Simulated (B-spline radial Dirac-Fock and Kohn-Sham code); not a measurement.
# Compton profile of No⁷⁴⁺

System: nobelium as No⁷⁴⁺, [Ar] 3d10.

Level of theory: the impulse approximation on relativistic Hartree-Fock (Dirac-Fock) wave functions, averaged over the configuration; a B-spline atomic structure program. pz is in atomic units of momentum; subshell profiles are per electron, for a selection of subshells; open shells are spread over both j values by their weights.

```csv
pz,J total,J 2s1/2,J 2p3/2,J 3p1/2,J 3d5/2
0,0.6223,0.0226,0.0134,0.0280,0.0213
1.4,0.6200,0.0225,0.0134,0.0280,0.0213
1.9,0.6180,0.0224,0.0134,0.0280,0.0213
2.7,0.6135,0.0222,0.0134,0.0280,0.0213
3.8,0.6047,0.0219,0.0134,0.0279,0.0213
5.2,0.5891,0.0213,0.0134,0.0275,0.0213
7.3,0.5565,0.0201,0.0134,0.0263,0.0211
10,0.5005,0.0182,0.0132,0.0233,0.0206
14,0.4016,0.0149,0.0128,0.0165,0.0184
20,0.2637,0.00987,0.0114,0.00708,0.0125
27,0.1572,0.00530,0.00908,0.00208,0.00624
38,0.07519,0.00167,0.00535,0.00104,0.00165
52,0.03428,0.000595,0.00233,0.000902,0.000299
```

J(0) = 0.6223. The 3d5/2 subshell gives the largest part, 21 %.

Mean momentum ⟨p⟩ by subshell (a.u.): 1s1/2 138, 2s1/2 49.1, 2p1/2 63.0, 2p3/2 46.9, 3s1/2 24.4, 3p1/2 28.8, 3p3/2 24.2, 3d3/2 28.8, 3d5/2 27.6.

Values without a named source are computed, but for edge energies of neutral atoms, which are taken from tables.
